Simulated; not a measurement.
System: SiS (charge 0, triplet). 
Structure (B3LYP-D3(BJ)/def2-TZVP minimum search):
SMILES: S=[Si]
```xyz
2

Si     0.0000     0.0000    -1.1689
S      0.0000     0.0000     1.0227
```
Charge 0, spin multiplicity 3.

Basis-set convergence of Hartree-Fock and CCSD(T) correlation energies (hartree) with the program. Conventions: valence correlation only, UHF/UKS for unpaired electrons, spin-orbit terms neglected. Non-relativistic.

 The program attaches cautions to coupled-cluster runs of this state: large difference.

| basis | functions | E(HF) | E(corr, CCSD(T)) |
|---|---|---|---|
| def2-SVPD | 51 | -686.19269 | -0.21020 |
| def2-TZVPPD | 99 | -686.42390 | -0.26121 |
| def2-QZVPPD | 155 | [?] | [?] |

Q: What belongs in the gaps?

A: 
- def2-QZVPPD, E(HF): -686.44254
- def2-QZVPPD, E(corr, CCSD(T)): -0.27831
